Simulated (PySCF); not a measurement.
Geometry (Å), X unknown:
| atom | x | y | z |
| --- | --- | --- | --- |
| X1 | -0.61 | 0.00 | -0.42 |
| P2 | -0.47 | 0.01 | 1.98 |
| H3 | 0.23 | 1.03 | 2.69 |
| H4 | 0.11 | -1.07 | 2.71 |
| H5 | -1.65 | 0.09 | 2.77 |
| P6 | 1.70 | -0.04 | -1.06 |
| H7 | 2.54 | -1.16 | -0.80 |
| H8 | 2.64 | 0.93 | -0.59 |
| H9 | 2.06 | 0.09 | -2.43 |
| C10 | -1.38 | 1.70 | -1.02 |
| O11 | -1.82 | 2.68 | -1.40 |
| C12 | -1.43 | -1.67 | -1.02 |
| O13 | -1.90 | -2.64 | -1.40 |

Total charge 0, multiplicity 1, PBE0-D3(BJ)/def2-SVP geometry.

GIAO shieldings of the other atoms, PBE0, x2c-TZVPall-2c with free s on X and pcSseg-1 elsewhere, two-component X2C with screened spin–orbit coupling, gas phase (PySCF).

```
            atoms  spin-free (ppm)  with spin–orbit (ppm)
          O11/O13            -86.1                  -84.7
          C10/C12            -23.0                  -18.8
H3/H4/H5/H7/H8/H9            28.12                  28.37
```

The difference holds spin–orbit coupling.

**Question.** What is X, and roughly what is its own shielding with spin–orbit coupling?

**Answer.** X is palladium (Pd); σ = 1240 ppm at X1. The compound is SMILES [O+]#[C-]->[Pd](<-[PH3])(<-[PH3])<-[C-]#[O+], C2H6O2P2Pd.

Cost: of two timed runs behind this (inputs of 13 atoms), the shorter took 96 s of wall time and the longer 7 min, on one thread of Intel Xeon Platinum 8488C. The hosts were shared with other jobs, which can slow a run.
